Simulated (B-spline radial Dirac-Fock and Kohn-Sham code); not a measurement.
## Run log: Lr⁶⁺

ΔSCF core binding energies without Breit or QED terms, calculated with a radial finite-basis atomic code.

Input (task.json):

```json
{"items": [{"Z": 103, "q": 6, "cfg": [[1, 0, 2], [2, 0, 2], [2, 1, 6], [3, 0, 2], [3, 1, 6], [3, 2, 10], [4, 0, 2], [4, 1, 6], [4, 2, 10], [4, 3, 14], [5, 0, 2], [5, 1, 6], [5, 2, 10], [5, 3, 11], [6, 0, 2], [6, 1, 6]], "A": 266, "rrms": 5.9465, "do": "settings", "holes": ["K", "L3", "M5"],
  "settings": [{"rel": "dirac", "method": "hf", "nuc": "fermi", "radius_factor": 1.0, "rmax": 45.0, "h": 0.3, "order": 8, "points": 10, "c_factor": 1.0, "maxit": 60, "damp": 0.5, "ndamp": 3, "tol": 1e-08}]}]}
```

Command: `python xray2_run.py task.json out`

Ground-state iterations:

```
iter   energy (Ha)        error
   1   -37664.02485256  5.88e+00
   2   -37688.18353402  9.56e-01
   3   -37698.04579872  2.68e-01
   4   -37698.69073840  9.19e-02
   5   -37698.75567001  2.62e-02
   6   -37698.76272102  9.35e-03
   7   -37698.76371521  1.10e-03
   8   -37698.76373303  2.97e-04
   9   -37698.76373403  8.39e-06
  10   -37698.76373403  1.15e-06
  11   -37698.76373403  3.04e-08
```

The ground state converged in 11 iterations, with total energy -37698.76373 Ha, virial ratio 1.76041 and highest orbital energy -102.82 eV. ΔSCF binding energies: K (1s) 154157.8 eV, L3 (2p3/2) 22541.1 eV, M5 (3d5/2) 4987.2 eV.
